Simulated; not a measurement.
All-electron atom: Fr I in [Rn] 7s1.

Method: non-relativistic Kohn-Sham, LDA (Slater exchange, Perdew-Wang correlation), spin-polarised, spherical densities, point nucleus; open shells are filled with parallel spins first (spin-orbit coupling, left out, can overturn this in heavy ions); relativity is left out, which matters for an element this heavy; computed with a radial shooting solver on a logarithmic mesh with Libxc functionals.

Energy parts (hartree):
total: -22470.2876
kinetic: 22463.5794
electron-nucleus: -53382.5536
Hartree: 8837.4275
exchange-correlation: -388.7409

Orbitals (lengths in bohr, moments of r in powers of bohr; <r^-3> diverges for s and p1/2):
| orbital | occ. | eigenvalue (hartree) | <r> | <r^-3> |
|---|---|---|---|---|
| 1s up | 1 | -3283.262 | 0.01740 | - |
| 1s down | 1 | -3283.262 | 0.01740 | - |
| 2s up | 1 | -561.7287 | 0.07297 | - |
| 2s down | 1 | -561.7287 | 0.07297 | - |
| 2p up | 3 | -542.4125 | 0.06156 | 23600 |
| 2p down | 3 | -542.4125 | 0.06156 | 23600 |
| 3s up | 1 | -137.9578 | 0.1826 | - |
| 3s down | 1 | -137.9578 | 0.1826 | - |
| 3p up | 3 | -128.6053 | 0.1734 | 5268 |
| 3p down | 3 | -128.6053 | 0.1734 | 5268 |
| 3d up | 5 | -111.0834 | 0.1506 | 951.8 |
| 3d down | 5 | -111.0834 | 0.1506 | 951.8 |
| 4s up | 1 | -32.85916 | 0.3945 | - |
| 4s down | 1 | -32.85906 | 0.3945 | - |
| 4p up | 3 | -28.64628 | 0.3952 | 1315 |
| 4p down | 3 | -28.64618 | 0.3952 | 1315 |
| 4d up | 5 | -20.81062 | 0.3946 | 215.3 |
| 4d down | 5 | -20.81051 | 0.3946 | 215.3 |
| 4f up | 7 | -10.04880 | 0.3898 | 52.64 |
| 4f down | 7 | -10.04870 | 0.3898 | 52.64 |
| 5s up | 1 | -6.50772 | 0.8396 | - |
| 5s down | 1 | -6.50746 | 0.8396 | - |
| 5p up | 3 | -4.97150 | 0.8851 | 284.8 |
| 5p down | 3 | -4.97121 | 0.8851 | 284.8 |
| 5d up | 5 | -2.35929 | 1.022 | 36.21 |
| 5d down | 5 | -2.35887 | 1.022 | 36.21 |
| 6s up | 1 | -0.84069 | 1.980 | - |
| 6s down | 1 | -0.83955 | 1.978 | - |
| 6p up | 3 | -0.46560 | 2.315 | 37.27 |
| 6p down | 3 | -0.46343 | 2.304 | 37.55 |
| 7s up | 1 | -0.08160 | 5.929 | - |
| 7s down | 0 | -0.06574 | 6.082 | - |

The highest occupied level is 7s up at -2.221 eV. The density falls to 0.001 e/bohr^3 at r = 4.90 bohr. Summed over all electrons, <r^2> = 109.8 bohr^2, which gives a Langevin (diamagnetic) susceptibility term of -86.9 x 10^-6 cm^3/mol. Virial ratio -V/T = 2.00030.

Timing: the calculation behind this took 0.44 s of wall time on one thread of Arm Neoverse N1. The host was shared with other jobs.
